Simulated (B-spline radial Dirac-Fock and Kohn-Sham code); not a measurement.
## Electron momentum distribution of Th²³⁺: Compton profiles

System: the Th²³⁺ ion in the configuration 1s2 2s2 2p6 3s2 3p6 3d10 4s2 4p6 4d10 4f14 5s2 5p5.

Level of theory: the impulse approximation on Dirac-Fock densities; an atomic code on a B-spline grid. pz is in atomic units of momentum; subshell profiles are per electron, for a selection of subshells; open shells are spread over both j values by their weights.

```tsv
pz	J total	J 3p1/2	J 3p3/2	J 4f7/2	J 5p3/2
1.4	3.686	0.0351	0.0389	0.0486	0.143
1.6	3.600	0.0351	0.0389	0.0486	0.135
1.8	3.508	0.0351	0.0389	0.0486	0.126
2	3.410	0.0351	0.0389	0.0486	0.116
2.5	3.159	0.0350	0.0388	0.0486	0.0859
3	2.925	0.0349	0.0386	0.0485	0.0572
4	2.563	0.0345	0.0380	0.0478	0.0226
5	2.286	0.0338	0.0369	0.0460	0.0153
7	1.719	0.0311	0.0328	0.0379	0.0121
10	1.034	0.0240	0.0232	0.0217	0.00257
15	0.5184	0.0110	0.00859	0.00609	0.00147
20	0.2943	0.00375	0.00271	0.00155	0.000557
30	0.1176	0.00129	0.00166	0.000115	0.000108
40	0.05653	0.00117	0.00121	1.19e-05	9.20e-05
60	0.01858	0.000472	0.000318	< 1e-6	2.60e-05
100	0.004329	5.95e-05	2.23e-05	< 1e-6	1.79e-06
```

Q: What is the peak value J(0), and which subshell contributes most to it?

A: J(0) = 3.976. The 5p3/2 subshell gives the largest part, 13 %.

Mean momentum ⟨p⟩ by subshell (a.u.): 1s1/2 107, 2s1/2 38.0, 2p1/2 49.4, 2p3/2 40.3, 3s1/2 18.9, 3p1/2 22.5, 3p3/2 19.8, 3d3/2 23.8, 3d5/2 22.9, 4s1/2 10.1, 4p1/2 11.4, 4p3/2 10.3, 4d3/2 11.5, 4d5/2 11.2, 4f5/2 12.3, 4f7/2 12.1, 5s1/2 5.48, 5p1/2 5.97, 5p3/2 5.55.

Values without a named source are computed, but for edge energies of neutral atoms, which are taken from tables.
